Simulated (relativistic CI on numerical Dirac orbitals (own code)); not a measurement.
# Cf³⁺: 5f valence photoemission

Computed with this model: Dirac-Coulomb-Breit CI, orbitals from a KLI potential per configuration, model QED (radiative potential, 1s self-energy scaled to tabulated hydrogen-like ionisation energies), valence Slater integrals scaled by 0.8, multiplet model of photoemission in the sudden approximation; configurations [Rn] 5f9 → [Rn] 5f8; 300 K; Lorentzian 0.14 eV and Gaussian 0.3 eV FWHM. Energies are those of the free ion, without screening or charge transfer. The energies are binding energies and can lie tens of eV above those of solids. S is read from ⟨S²⟩ = S(S + 1).

Field parameters in Wybourne normalisation. The field is a parameter set, without covalency.

free ion: ground-state S = 2.19, centroid 38.19 eV. Peaks (eV, height): 35.9 (100), 36.6 (49), 37.9 (35), 38.5 (92), 38.9 (85), 40.1 (45), 40.8 (12), 42.6 (7).

D4h, B20 = 2190, B40 = 1580, B44 = 200, B60 = 510, B64 = 520 cm⁻¹: ground-state S = 2.20, centroid 38.20 eV. Peaks (eV, height): 35.9 (90), 36.6 (48), 37.9 (32), 38.6 (100), 40.2 (37), 40.9 (10).

Strongest unbroadened transitions for free ion:

| Energy (eV) | Relative strength |
| --- | --- |
| 35.90 | 100.0 |
| 36.47 | 26.5 |
| 36.65 | 29.1 |
| 37.88 | 28.3 |
| 38.49 | 67.5 |
| 38.62 | 22.4 |
| 38.89 | 26.4 |
| 38.95 | 41.6 |
| 39.03 | 6.3 |
| 39.33 | 8.5 |
| 39.47 | 11.1 |
| 39.85 | 9.6 |
| 40.08 | 12.2 |
| 40.13 | 18.6 |
| 40.20 | 10.8 |
| 40.73 | 5.8 |
| 41.05 | 7.6 |
| 42.57 | 6.8 |
